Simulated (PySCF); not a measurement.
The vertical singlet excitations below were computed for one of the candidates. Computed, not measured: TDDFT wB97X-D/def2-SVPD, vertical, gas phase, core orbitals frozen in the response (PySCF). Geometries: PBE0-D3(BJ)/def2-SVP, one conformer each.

```json
{"state": "S1", "E (eV)": "6.73", "f": "0.049"}
{"state": "S2", "E (eV)": "6.92", "f": "0.214"}
{"state": "S3", "E (eV)": "7.16", "f": "0.037"}
{"state": "S4", "E (eV)": "7.86", "f": "0.0050"}
{"state": "S5", "E (eV)": "8.02", "f": "0.027"}
{"state": "S6", "E (eV)": "8.36", "f": "0.0095"}
```

**Question.** Which structure fits? All have the formula C6H12O.
A. `C(=C)O[C@H](C)CC`
B. `CC[C@@H](C)C(C)=O`
C. `O1CCCCCC1`

**Answer.** A. Its S1 lies at 6.73 eV; the nearest of the others has S1 at 7.38 eV. S1 is HOMO→LUMO (51%), HOMO→LUMO+2 (29%), HOMO→LUMO+3 (17%). Löwdin shares by element: HOMO carbon 59% or more, oxygen 25% (atoms not listed hold the other 16%); LUMO carbon 37% or more, hydrogen 7% or more (atoms not listed hold the other 56%). At the same level the other candidates give, for their lowest levels:
- `C1CCCOCC1`: 7.38 eV (f 0.018); 7.99 eV (f 0.030); 8.14 eV (f 0.049); 8.41 eV (f 0.005); 8.62 eV (f 0.008); T1 7.27 eV; HOMO -9.08, LUMO 2.38 eV
- `CC[C@@H](C)C(C)=O`: 4.44 eV (f 0.000); 7.30 eV (f 0.019); 7.85 eV (f 0.003); 8.13 eV (f 0.008); 8.19 eV (f 0.011); T1 3.92 eV; HOMO -9.08, LUMO 1.40 eV

The values belong to the conformer `[CH2:1]=[CH:2][O:3][C@H:4]([CH3:5])[CH2:6][CH3:7]`: C1–C2–O3–C4 0°, C2–O3–C4–C5 -156°, O3–C4–C6–C7 -173°.
Triplets come from the Tamm–Dancoff approximation.

Time and hardware: 3 timed runs behind this (TDDFT wB97X-D/def2-SVPD; inputs of 19 atoms) took 62 s to 1.8 min of wall time each, on one thread (processor not recorded).
